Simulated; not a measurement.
Ideal-gas functions of C₂H₄BN, SMILES `C#CBN` at 298.15 K and 1 bar, from a frequency run at PBE0-D4/def2-TZVP.

Molar mass 52.87 g/mol, point group Cs (symmetry number 1), electronic degeneracy 1, moments of inertia 11.243, 117.55, 128.793 u Å². Harmonic wavenumbers (cm⁻¹, unscaled): 191, 256, 491, 589, 671, 684, 738, 796, 915, 958, 1155, 1391, 1639, 2185, 2625, 3471, 3620, 3722.

Use S(trans) = R[1.5 ln M + 2.5 ln T − 1.1517]; rotational temperatures θ = 24.2544 K / I; S(rot) = R[ln(√π/σ · √(T³/θAθBθC)) + 1.5]; for each mode x = 1.438777 ν̃/T, S = R[x/(eˣ − 1) − ln(1 − e⁻ˣ)] and H = RT x/(eˣ − 1); 1 cm⁻¹ = 0.0119627 kJ/mol; R = 8.31446 J/(mol·K).

Q: By hand: the entropy, in J/(mol·K).

A: Translation 158.3. Rotation: θ = 2.1573, 0.2063, 0.1883 K, giving 98.6. Vibration, mode by mode: 9.28, 7.07, 2.85, 1.96, 1.43, 1.36, 1.11, 0.88, 0.55, 0.46, 0.21, 0.08, 0.03, 0.00, 0.00, 0.00, 0.00, 0.00, in all 27.3. Electronic 0.0. Sum 284.2 J/(mol·K).

Q: By hand: H − E and G − E in kJ/mol, counted from the electronic energy.

A: Zero-point energy ½ × 26097 × 0.0119627 = 156.1; thermal vibration 5.2; translation, rotation and pV give 4 RT = 9.9. H − E = 171.2 kJ/mol, and G − E = 171.2 − 298.15 × 284.2/1000 = 86.5 kJ/mol.

Vibration gives 10 % of the entropy. The sum counts one conformer and one mirror image; others add a mixing term.

Wall times of runs on this molecule (8 atoms): PBE0-D4/def2-TZVP relaxation, 16 s; PBE0-D4/def2-TZVP vibrational analysis, 76 s. They ran on 2 threads of Arm Neoverse V1. The hosts were shared, so the times are rough. The program was a development build.
